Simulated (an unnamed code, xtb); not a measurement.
One start relaxed at several levels (xtb for GFN2-xTB, else the unnamed code in def2-TZVP; the unnamed code runs unrestricted): [Si(Me)2]+ (intended: bonds 6 C–H, 2 C–Si), torsions set: C2-Si1-C6-H7 = -60 deg, C6-Si1-C2-H3 = 60 deg.

```xyz
9

Si     0.3936     0.8359     0.8702
C     -1.3010     0.6946    -0.0410
H     -1.7597    -0.2724     0.1624
H     -1.2380     0.8092    -1.1245
H     -1.9923     1.4500     0.3307
C      1.3338    -0.6457     0.0751
H      0.8110    -1.5826     0.2728
H      2.3486    -0.7492     0.4613
H      1.4038    -0.5397    -1.0068
```
Charge +1, spin multiplicity 2.

The start has about Cs symmetry, which a relaxation tends to keep; saddle points are then followed down their imaginary modes, and whether a run stops on one can hang on numerical noise. Bonds are judged by distance (1.2 times the sum of covalent radii, 1.32 for bridging hydrogen, 1.5 where pieces are held stiffly; atoms across a flat four-ring of two O, N, S or halogen bridges, and doubly bridged s-block atoms, are not joined).

The multiplicity alone is fixed; the levels may sit in different spatial states.

```json
[
 {"level": "GFN2-xTB", "first stationary point": "minimum", "lowering from it (kcal/mol)": "0.0", "final structure": "same bonds", "point group": "C2v", "C–Si bonds (Å)": "1.888", "C–H bonds (Å)": "1.092 to 1.093", "lowest mode (cm⁻¹)": "40", "rough cost (core-s, shared machine)": "-"},
 {"level": "PBE", "first stationary point": "probably a shallow saddle point (48i cm⁻¹; another run reaches a lower structure with the same bonds)", "lowering from it (kcal/mol)": "0.0", "final structure": "same bonds", "point group": "C2", "C–Si bonds (Å)": "1.845", "C–H bonds (Å)": "1.098 to 1.108", "lowest mode (cm⁻¹)": "56", "rough cost (core-s, shared machine)": "200"},
 {"level": "PBE0", "first stationary point": "first-order saddle, 43i cm⁻¹", "lowering from it (kcal/mol)": "0.0", "final structure": "same bonds", "point group": "C2", "C–Si bonds (Å)": "1.833", "C–H bonds (Å)": "1.090 to 1.101", "lowest mode (cm⁻¹)": "57", "rough cost (core-s, shared machine)": "300"}
]
```

GFN2-xTB: This xTB method has no spin polarisation; the multiplicity only sets the occupations.
PBE, PBE0: At the end point <S²> = 0.75.
